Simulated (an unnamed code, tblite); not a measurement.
Cost and result up the ladder for C₆₄H₆₂, a nanocrystal cut from hexagonal diamond (126 atoms). Charge 0, multiplicity 1. Geometry: PBE-D4/def2-SVP.

```xyz
126

C    -1.487    2.608    2.100
C    -2.205    1.883    3.245
C    -2.141    2.227    0.737
C    -3.299    1.233    0.910
C    -3.264    1.598   -1.599
C    -3.960    0.858   -0.455
C    -2.074    0.375    2.997
C    -2.726    0.003    1.630
C    -3.854   -0.649   -0.697
C    -0.478    3.883   -1.121
C    -1.063    3.532   -2.505
C     0.666    2.611    3.462
C     0.733    2.955    0.931
C     0.018    2.241    2.096
C     0.070    2.611   -0.444
C    -1.096    1.604   -0.220
C    -1.015    2.011   -2.721
C    -1.768    1.234   -1.613
C     1.200    1.353    4.155
C     0.070    0.343    4.373
C     0.139    0.707    1.851
C    -0.581   -0.041    3.013
C    -0.528    0.325    0.464
C    -1.696   -0.678    0.697
C    -1.644   -0.314   -1.858
C    -2.373   -1.070   -0.688
C    -2.250   -0.712   -3.245
C    -0.452   -1.553    2.742
C    -1.130   -1.953    1.390
C    -2.276   -2.956    1.626
C    -2.227   -2.601   -0.868
C    -2.883   -3.390    0.276
C     2.883    3.390   -0.276
C     2.227    2.601    0.868
C     2.276    2.956   -1.626
C     1.130    1.953   -1.390
C     0.452    1.553   -2.742
C     2.250    0.712    3.245
C     2.373    1.070    0.688
C     1.644    0.314    1.858
C     1.696    0.678   -0.697
C     0.528   -0.325   -0.464
C     0.581    0.041   -3.013
C    -0.139   -0.707   -1.851
C    -0.070   -0.343   -4.373
C    -1.200   -1.353   -4.155
C     1.768   -1.234    1.613
C     1.015   -2.011    2.721
C     1.096   -1.604    0.220
C    -0.070   -2.611    0.444
C    -0.018   -2.241   -2.096
C    -0.733   -2.955   -0.931
C    -0.666   -2.611   -3.462
C     1.063   -3.532    2.505
C     0.478   -3.883    1.121
C     3.854    0.649    0.697
C     2.726   -0.003   -1.630
C     2.074   -0.375   -2.997
C     3.960   -0.858    0.455
C     3.264   -1.598    1.599
C     3.299   -1.233   -0.910
C     2.141   -2.227   -0.737
C     2.205   -1.883   -3.245
C     1.487   -2.608   -2.100
H    -1.558    3.708    2.248
H    -3.269    2.184    3.297
H    -1.779    2.165    4.225
H    -2.543    3.150    0.281
H    -4.079    1.693    1.546
H    -3.405    2.690   -1.497
H    -3.730    1.329   -2.569
H    -5.031    1.150   -0.430
H    -2.582   -0.186    3.812
H    -3.555   -0.700    1.828
H    -4.429   -1.205    0.068
H    -4.320   -0.915   -1.668
H    -1.240    4.348   -0.464
H     0.329    4.637   -1.201
H    -2.099    3.910   -2.612
H    -0.477    4.014   -3.315
H    -0.064    3.132    4.115
H     1.496    3.333    3.317
H     0.642    4.051    1.110
H    -1.489    1.793   -3.699
H     1.664    1.622    5.128
H    -0.688    0.755    5.070
H     0.474   -0.558    4.880
H    -2.680    0.171   -3.758
H    -3.097   -1.415   -3.121
H    -0.970   -2.083    3.574
H    -3.038   -2.493    2.284
H    -1.895   -3.825    2.198
H    -2.723   -2.900   -1.813
H    -3.982   -3.254    0.266
H    -2.707   -4.472    0.093
H     2.707    4.472   -0.093
H     3.982    3.254   -0.266
H     2.723    2.900    1.813
H     1.895    3.825   -2.198
H     3.038    2.493   -2.284
H     0.970    2.083   -3.574
H     3.096    1.416    3.121
H     2.680   -0.170    3.758
H    -0.474    0.558   -4.880
H     0.688   -0.756   -5.069
H    -1.664   -1.622   -5.128
H     1.489   -1.793    3.699
H    -0.642   -4.051   -1.110
H    -1.496   -3.333   -3.317
H     0.064   -3.131   -4.115
H     0.477   -4.014    3.315
H     2.099   -3.910    2.612
H    -0.329   -4.637    1.201
H     1.240   -4.348    0.464
H     4.320    0.915    1.668
H     4.429    1.205   -0.068
H     3.555    0.700   -1.828
H     2.582    0.186   -3.812
H     5.031   -1.150    0.430
H     3.730   -1.329    2.569
H     3.406   -2.690    1.497
H     4.079   -1.693   -1.546
H     2.543   -3.150   -0.281
H     1.779   -2.165   -4.225
H     3.269   -2.184   -3.297
H     1.558   -3.708   -2.248
```

The unnamed code on 11 threads of AMD EPYC 7R13 on a shared host and a whole NVIDIA H100 80GB HBM3; xTB runs through tblite. Times are rough, summed over both states, and most runs start from the orbitals of an earlier one. PBE0-D4/def2-SVP serves as the yardstick here, not as an exact answer. The other state is a triplet.

The xTB rows come from tblite. Single mean-field runs in def2-SVP are fitted with def2-universal-jkfit. HOMO above LUMO, or a gap near zero within one spin, warns that the state may not be the lowest or that an electron is smeared out.

xTB has no spin-polarisation term.

| level | functions | wall time |
| --- | --- | --- |
| GFN2-xTB | 318 | – |
| GFN1-xTB | 380 | – |
| PBE-D4/def2-SVP | 1206 | 27 s |
| PBE0-D4/def2-SVP | 1206 | 65 s |

Question: Estimate what each level gives for the vertical triplet (eV).

Answer: 
```tsv
level	vertical triplet (eV)	difference from PBE0-D4/def2-SVP (eV)	remarks
GFN2-xTB	8.65	2.39	–
GFN1-xTB	7.36	1.10	–
PBE-D4/def2-SVP	5.11	-1.15	HOMO above zero (triplet), gap within one spin near zero (triplet)
PBE0-D4/def2-SVP	6.26	0.00	HOMO above zero (triplet)
```
